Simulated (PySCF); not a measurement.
Here is a job for PySCF.
```python
from pyscf import gto, scf, dft

mol = gto.Mole()
mol.atom = '''
    Cl    2.15148935    0.62998113   -0.02558626
    C     0.98845082   -0.54508665   -0.03437003
    C    -0.37410702   -0.27292460    0.00002144
    Cl   -0.97112034    1.30174215    0.05453144
    Cl   -1.47493071   -1.55003980   -0.01276133
    H     1.32148615   -1.58055169   -0.06903390
'''
mol.basis = '6-31g**'
mol.charge = 1
mol.spin = 1
mol.verbose = 4
mol.build()

mf = dft.UKS(mol)
mf.xc = 'wb97x'
mf.kernel()
mf.analyze()
```

Q: What does this run give for the number of basis functions, total energy?

A: 
The number of basis functions comes out as 87 and the total energy comes out as -1456.9455 Eh.

These values belong to the state on which the SCF converged, which isn't shown to be the lowest.

Q: Roughly what does it cost on one core?

A: very roughly 50 core-seconds.
